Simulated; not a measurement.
The zirconium ion Zr4+, configuration [Kr].

All-electron calculation, non-relativistic Kohn-Sham, exchange-only B88, spin-polarised, spherical densities, point nucleus; relativity is left out, which matters for an element this heavy. Program: a radial shooting solver on a logarithmic mesh with Libxc functionals.

Energy parts (eV):
| part | energy |
|---|---|
| total | -96227.415 |
| kinetic | 96227.415 |
| electron-nucleus | -227718.844 |
| Hartree | 38242.141 |
| exchange | -2978.126 |

Orbitals (lengths in bohr, moments of r in powers of bohr; <r^-3> diverges for s and p1/2; r(90%) holds 90 % of the orbital's charge):
| orbital | occ. | eigenvalue (eV) | r(90%) | <r^2> | <r^-3> |
|---|---|---|---|---|---|
| 1s | 2 | -17465.89 | 0.0679 | 0.001947 | - |
| 2s | 2 | -2418.905 | 0.258 | 0.03294 | - |
| 2p | 6 | -2220.649 | 0.234 | 0.02517 | 1965 |
| 3s | 2 | -429.4562 | 0.695 | 0.2532 | - |
| 3p | 6 | -355.0141 | 0.707 | 0.2540 | 312.6 |
| 3d | 10 | -219.2979 | 0.725 | 0.2458 | 44.95 |
| 4s | 2 | -91.8258 | 1.76 | 1.666 | - |
| 4p | 6 | -71.2126 | 1.95 | 2.000 | 44.42 |

The highest occupied level is 4p at -71.213 eV. Virial ratio -V/T = 2.00000. The density falls to 0.001 e/bohr^3 at r = 2.91 bohr. The electron density at the nucleus is 4.453e+04 e/bohr^3.

Cost: the calculation behind this took 0.14 s of wall time on one thread (processor not recorded).
